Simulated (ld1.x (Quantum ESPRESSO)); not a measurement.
**Pseudopotential generation for francium: TM, LDA (PZ), fully relativistic.**

| Item | Value |
| --- | --- |
| Element | Fr |
| Generator | ld1.x (Quantum ESPRESSO) 7.5 |
| Type | norm-conserving Troullier–Martins (Kleinman–Bylander form) |
| Functional | LDA (PZ) |
| Relativity | fully relativistic |
| Frozen core | [Rn] |
| Valence charge | 1 |
| Reference configuration | 6d0 7s1 7p0 |
| Partial waves | 7s (bound): rc 3.35 bohr; 7p (bound, empty): rc 2.90 bohr; 6d (bound, empty): rc 4.20 bohr |
| Local potential | all-electron potential smoothed inside 2.60 bohr (lloc = -1) |
| Core correction | Bessel-smoothed model core, default radius (core density twice the valence density) |

Open shells are filled in proportion to 2j + 1 (rel_dist='average').

Q: Estimate the cutoffs (Ry, on a coarse ladder) from which the occupation-weighted sum of valence levels, in a spherical-Bessel basis at the reference potential, stays within 10 and 1 mRy of its value at 400 Ry.

A: 6 Ry and 8 Ry. The cutoffs count occupied waves only; the empty 7p level needs 90 Ry at the loose tolerance.

Q: Does the potential have ghost states?

A: Ghost states, extra bound levels that the all-electron valence spectrum of the same l lacks: p1/2 at -35.8 eV, s at -29.2 eV, p3/2 at -24.0 eV, p1/2 at -8.5 eV, p3/2 at -1.56 eV. A true bound ghost makes a file unfit for plane-wave use. The logarithmic derivative shows an extra or strongly shifted pseudo pole above the reference energy (s near 1.74 Ry).

Its largest configuration-test error is -6.2 meV (6d0 7s0.5 7p0). 1 of 4 tests not solved or not reliable. Not counted: 6d0 7s0 7p1 (solver errors, printed error -1.2 eV).

Timing: the calculation behind this took 1.9 s on one thread (processor not recorded).
